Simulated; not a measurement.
GaMe2I (C2H6GaI) was relaxed with r2SCAN-D4 (def2-SVP) in these states: charge +1 doublet, neutral singlet. The geometries follow in no particular order.

In the def2 sets I takes a core potential; there is no spin–orbit coupling.

A:

```xyz
10

Ga   -0.503   -0.346   -0.136
C     0.991   -1.164    0.907
H     0.838   -0.804    1.937
H     1.915   -0.761    0.470
H     0.921   -2.256    0.833
C    -0.437    1.547   -0.755
H     0.124    1.511   -1.701
H     0.107    2.104    0.020
H    -1.465    1.906   -0.898
I    -2.491   -1.738   -0.677
```

B:

```csv
atom,x (Å),y (Å),z (Å)
Ga1,0.356,-0.152,-0.365
C2,-0.926,1.206,-0.949
H3,-0.776,2.132,-0.369
H4,-1.956,0.862,-0.759
H5,-0.814,1.435,-2.018
C6,0.508,-1.024,1.380
H7,-0.377,-1.659,1.552
H8,0.534,-0.270,2.185
H9,1.409,-1.650,1.442
I10,2.042,-0.881,-2.100
```

Question: Judge from the bond lengths which geometry belongs to which state (an estimate).

Answer: A is the charge +1 doublet (Ga1–I10 2.487 Å, Ga1–C2 1.996 Å, Ga1–C6 1.994 Å); B is the neutral singlet (Ga1–I10 2.527 Å, Ga1–C2 1.957 Å, Ga1–C6 1.957 Å).

Time and hardware: of two timed runs behind this (r2SCAN-D4/def2-SVP relaxation; inputs of 10 atoms), the shorter took 8 s of wall time and the longer 44 s, on 4 threads of Arm Neoverse V1. The hosts were shared with other jobs. The program was a development build.
